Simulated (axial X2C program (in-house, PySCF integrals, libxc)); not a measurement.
## FrN: cheaper levels and CCSD(T), with spin–orbit coupling

Computed with an in-house relativistic program for diatomic molecules. Two-component (2c) means X2C with spin–orbit coupling and atomic mean-field two-electron Coulomb and Gaunt terms. Basis: Fr dyall-cv3z [16s18p12d6f1g], N dyall-av3z [7s7p3d2f] (cores contracted in-house); Gaussian nuclei, density fitting, unrestricted open shells. Masses: Fr 223.020 u, N 14.003 u.

State: Ω = 1 (⟨Sz⟩ = 1.00, ⟨Lz⟩ = 0.00 at HF); fragments Fr + N.

| level | Re (Å) | ωe (cm⁻¹) | De (eV) |
| --- | --- | --- | --- |
| PBE0 | 2.777 | 261.6 | 1.07 |
| HF | 2.852 | 252.2 | -0.662 |
| MP2 | 2.794 | 268.0 | 0.631 |
| CCSD | 2.809 | 260.4 | 0.641 |
| BP86 | 2.810 | 248.4 | 1.41 |

Correlated methods: 14 electrons correlated (number of frozen shells: Fr 5 s, 4 p, 3 d, 1 f; N 1 s), 296 virtual spin orbitals or spinors in MP2, 90 natural virtuals in coupled cluster.

CCSD(T), same Hamiltonian and basis:

Re = 2.811 Å, ωe = 257.0 cm⁻¹, De = 0.70 eV; T1 = 0.013 (Lee–Taylor normalisation).

(1) Give the differences from CCSD(T) in the columns below.

One determinant describes the state; a PBE0 search over occupations chose it and may have missed a lower one. De is counted from the lowest determinant-based energies of the atoms at the same level, without counterpoise correction. Density functionals use the spin component along the axis (collinear). Coupled cluster ran in a truncated set of natural virtual spinors; the MP2 energy of the rest was added. (T) has no such correction and the atoms are truncated less, which lowers De at CCSD(T) by a hundredth of an eV or more. PBE0 can misorder states that lie within some tenths of an eV, so this need not be the ground state of the molecule. The nearest other 2c determinant of the search, Ω = 2, lies 0.23 eV up at the distance of the search. With several unpaired electrons one determinant need not be a pure state. Open-shell Ω = 0 determinants with evenly filled partner blocks cannot be reached by this program, so the Ω shown need not be the lowest component. This is the Ω = 1 component of a π² triplet; the 0⁺ component is not one determinant and can lie lowest. Some points did not converge and are left out. The determinant is spin-polarised beyond a pure state at some levels (its spin-free form has ⟨S²⟩ too high), which makes Re and μ there less reliable.

Results:

(1) 

```
level  ΔRe (Å)  Δωe (cm⁻¹)  ΔDe (eV)
 PBE0   -0.034         4.6      0.37
   HF    0.041        -4.8     -1.36
  MP2   -0.017        11.0     -0.07
 CCSD   -0.002         3.4     -0.06
 BP86   -0.001        -8.6      0.71
```

Time and hardware: 5 timed runs behind this (inputs of 2 atoms) took 5.1 to 83 s of wall time each (median 45 s), on one thread of Arm Neoverse V1. The hosts were shared with other jobs.
